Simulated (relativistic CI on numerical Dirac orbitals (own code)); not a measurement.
**Pa+: q coefficients and field-shift factors**

Method of calculation: Dirac-Coulomb-Breit CI, separate exchange-only KLI orbitals for each configuration, valence Slater integrals scaled by 0.85, P86 correlation energy added to each configuration, derivatives by finite differences, QED left out (own radial code, finite nucleus).

CI space (outside the closed core [Rn]): 5f2 7s2, 5f2 7s 6d, 5f 7s 6d2, 5f 7s2 6d, 7s2 6d2, 5f2 7s 7p, 5f3 7s, 5f 7s 6d 7p. Levels of other configurations are missing.

With x = (α/α₀)² − 1 an excitation energy changes as ω = ω₀ + qx; K = 2q/ω₀ is the relative enhancement. Terms are leading LS components, so labels can repeat. The field-shift factor is F = δν/δ⟨r²⟩ for the transition from the lowest level.

Lowest level 5f2 7s 6d 5K_5.

```
          Level  ω₀ (cm⁻¹)  q (cm⁻¹)       K  F (GHz/fm²)
5f 7s 6d2 5H°_3     1183.1    -41150   -69.6         45.5
5f 7s 6d2 5I°_4     1264.3    -37850   -59.9           43
 5f2 7s 6d 5K_6     1602.9     741.6   0.925       -0.142
5f 7s 6d2 5H°_4     2512.6    -40210     -32           46
 5f2 7s 6d 5G_2     2553.5      -416  -0.326         1.96
 5f2 7s 6d 5I_4     2716.4     -3530    -2.6           13
5f 7s 6d2 5I°_5     2914.1    -36300   -24.9         41.8
 5f2 7s 6d 5G_3     3472.6    -297.4  -0.171         2.09
   5f2 7s2 3H_4     3585.0    -19560   -10.9         61.7
 5f2 7s 6d 5H_3     3925.1    -240.9  -0.123          2.2
 5f2 7s 6d 5I_5     3996.9      2237    1.12       -0.301
5f 7s 6d2 5H°_5     4356.6    -38690   -17.8         47.1
 5f2 7s 6d 5K_7     4380.7      1997   0.912          2.9
 5f2 7s 6d 3H_5     4627.1      2434    1.05         1.06
 5f2 7s 6d 3H_4     4760.9      1365   0.573         2.57
 5f2 7s 6d 3H_6     4847.6      2227   0.919         1.17
 5f2 7s 6d 5G_4     4955.7     269.1   0.109         3.32
5f 7s 6d2 5I°_6     5267.9    -35430   -13.5         44.2
5f 7s2 6d 3H°_4     5814.3    -56480   -19.4           97
5f 7s 6d2 5D°_0     5833.6    -40550   -13.9         47.4
 5f2 7s 6d 1H_5     5958.3      2910   0.977         1.35
5f 7s 6d2 5D°_1     6260.3    -37540     -12         44.3
 5f2 7s 6d 3H_4     6399.0      2235   0.698         2.88
```

Correlation outside the listed configurations is missing or only estimated: errors of thousands of cm⁻¹ between configurations and terms are usual at this charge. Rates and lifetimes follow the computed energies and can be off by large factors. The fine structure of a lone outer electron comes out too small, for d and f at times inverted, and misplaced configurations move strength between like terms. The computed lowest level isn't the tabulated ground level, which NIST ASD gives as 5f2 7s2 3H4.
